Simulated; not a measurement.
Coherent X-ray form factor from a spherical all-electron density. Calculated with a radial shooting solver on a logarithmic mesh with Libxc functionals: scalar-relativistic Kohn-Sham, LDA (Slater exchange, Perdew-Wang correlation), spin-unpolarised, spherical densities, finite nucleus; Fermi nuclear charge, rms radius of each element as measured or else 0.836 A^(1/3) + 0.57 fm.

sin(theta)/lambda (1/angstrom)  f0 (electrons)
0.05                                    96.447
0.1                                     92.717
0.15                                    88.159
0.2                                     83.370
0.25                                    78.585
0.3                                     73.984
0.4                                     65.785
0.5                                     59.044
0.6                                     53.486
0.8                                     44.785
1                                       38.265
1.25                                    32.016
1.5                                     26.990
2                                       19.535

The species is in the configuration that NIST lists as its ground one. Which atom or ion scatters so?

Answer. Neutral californium, [Rn] 5f10 7s2. Extrapolating in s^2 from the first two rows gives f0(0) = 97.7, near the electron count 98; among species with that count, the fall with angle is slower the higher Z, and the table is that of Z = 98; from so few rows the species is fixed only to a neighbour or two.

Run time: the run behind this took 0.18 s on one thread of Arm Neoverse V2. The host was shared with other jobs, which can slow a run.
